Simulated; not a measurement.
Calculated with an electronic-structure code (gas phase, PBE0-D4/def2-TZVP geometries, no zero-point term in ΔE). CCSD(T)/CBS adds triple-zeta CCSD(T) − MP2 to the extrapolated MP2 energy (def2 sets, frozen cores). This one scheme is used for every species. Functionals use def2-TZVPP. Each species was taken in one conformer, which may not be the lowest.

Reaction (silylene formation by 1,1-elimination): `C[SiH](O)O[SiH3]` → CH₃OH + `[SiH]O[SiH3]`

```
 level  ΔE (kJ/mol)
B2PLYP        405.9
  PBE0        407.9
```

Task: What does CCSD(T)/CBS give? (Best estimate.)

Result: Computed: +417.2 kJ/mol. The listed levels differ from it by -11.3, -9.3 kJ/mol.

Largest T1 diagnostic among the species: 0.014.

The D4 term adds +14.9 kJ/mol with B3LYP and +8.5 kJ/mol with PBE0; it sums over pairs of atoms, weighted by their polarisabilities, and B3LYP, whose exchange is more repulsive, gets the larger term. From PBE to PBE0 (25 % exact exchange), in def2-TZVPP and without D4, ΔE moves by +20.4 kJ/mol. In def2-TZVPP, CCSD(T) changes the Hartree–Fock value by +4.5 kJ/mol (the triples alone add +1.1 kJ/mol) and MP2 changes it by +29.0 kJ/mol.

B3LYP here is the variant with VWN-RPA as its local correlation; programs differ in this.

CCSD(T)/CBS has its own doubt, a few kJ/mol and more with outer-core shells, so smaller differences from it don't rank the levels.

Wall times of runs on species here (6 to 13 atoms): PBE0-D4/def2-TZVPP single point (3 runs), 1.2 to 2.9 s each on 2 threads, plus one NVIDIA H100 GPU for one of the runs; PBE0-D4/def2-TZVP vibrational analysis (2 runs), 29 to 63 s each on 2 threads. The processor was AMD EPYC 7R13 (where recorded). Some hosts and some GPUs were shared, so the times are rough. The program was a development build.
